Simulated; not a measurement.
Consider the ligand exchange at a Ge–N bond: `O=C=[N][GeH]([F])[Cl]` + `C=N` → `C=[N][GeH]([F])[Cl]` + `N=C=O`.

Isolated molecules relaxed with PBE0-D4/def2-TZVP; ΔE leaves out vibrations. CCSD(T)/CBS adds triple-zeta CCSD(T) − MP2 to the extrapolated MP2 energy (def2 sets, frozen cores). This one scheme is used for every species. DFT in def2-TZVPP. HSE06 is defined as in plane-wave codes. For Ge outer-core shells are correlated without core-valence functions, which leaves a few kJ/mol of doubt a bond. Scalar relativity is left out up to krypton. Each species was taken in one conformer, which may not be the lowest.

`O=C=[N][GeH]([F])[Cl]`:

```xyz
7

O    -1.157   -2.403    1.191
C    -0.659   -1.645    0.469
N    -0.140   -0.920   -0.343
Ge    0.399    0.799   -0.440
F     1.927    0.884    0.345
Cl   -0.919    2.044    0.664
H     0.548    1.240   -1.885
```

`C=N`:

Z-matrix (Å, degrees):
```
C
N 1 1.261
H 1 1.096 2 124.9
H 1 1.092 2 118.8 3 -180.0
H 2 1.021 1 111.0 3 -0.0
```

`C=[N][GeH]([F])[Cl]`:

Cartesian coordinates in Å:
```
C 0.993 -1.193 -0.177
N -0.137 -0.949 0.323
Ge -0.838 0.746 0.305
F -2.263 0.660 -0.662
Cl 0.459 2.147 -0.674
H 1.375 -2.219 -0.149
H 1.643 -0.446 -0.654
H -1.232 1.255 1.687
```

`N=C=O`:

Cartesian coordinates in Å:
```
N 0.054 0.638 0.421
C -0.133 -0.473 -0.017
O -0.363 -1.572 -0.310
H 0.442 1.408 -0.094
```

| level | ΔE (kJ/mol) | difference from CCSD(T)/CBS |
| --- | --- | --- |
| LDA (SPW92) | 19.0 | -13.4 |
| revPBE-D4 | 24.7 | -7.7 |
| r2SCANh-D4 | 29.8 | -2.6 |
| r2SCAN0-D4 | 32.3 | -0.1 |
| HSE06-D4 | 30.1 | -2.3 |
| BHLYP-D4 | 36.1 | 3.7 |
| ωB97M-V | 32.0 | -0.4 |
| BLYP | 26.1 | -6.3 |
| PBE0 | 30.5 | -1.9 |
| r2SCANh | 29.8 | -2.6 |
| r2SCAN0 | 32.3 | -0.1 |
| BHLYP | 36.9 | 4.5 |
| CAM-B3LYP | 32.5 | 0.1 |
| MP2/def2-SVP | 39.6 | 7.2 |
| SCS-MP2/def2-TZVPP | 37.5 | 5.1 |
| MP2/CBS(def2) | 31.5 | -0.9 |
| CCSD(T)/CBS | 32.4 | 0 |

Largest T1 diagnostic among the species: 0.018.

From r2SCAN to r2SCAN0 (25 % exact exchange), in def2-TZVPP and without D4, ΔE moves by +4.3 kJ/mol. Leaving LDA and LC-ωPBE aside and taking each functional with its dispersion term where it has one, the values, not all of them listed here, spread over 12.3 kJ/mol, from PBE-D4 to BHLYP-D4. LDA lies −5.4 kJ/mol from PBE without D4. In def2-TZVPP, CCSD(T) changes the Hartree–Fock value by −11.2 kJ/mol (the triples alone add −2.4 kJ/mol) and MP2 changes it by −12.1 kJ/mol.

CCSD(T)/CBS has its own doubt, a few kJ/mol and more with outer-core shells, so smaller differences from it don't rank the levels.

Wall-clock times of runs on species here (4 to 8 atoms): revPBE-D4/def2-TZVPP single point (4 runs), 1 to 2.9 s each; PBE0-D4/def2-TZVPP single point (4 runs), 0.8 to 6 s each; CCSD(T)/def2-SVP single point (4 runs), 0.55 to 12 s each; r2SCANh-D4/def2-TZVPP single point (4 runs), 2 to 8.6 s each; PBE0-D4/def2-TZVP relaxation (4 runs), 8.5 to 65 s each; PBE0-D4/def2-TZVP vibrational analysis (4 runs), 11 s to 3.6 min each. They ran on 2 to 4 threads of Intel Xeon 6975P-C (where recorded). Some hosts were shared, so the times are rough. The program was a development build.
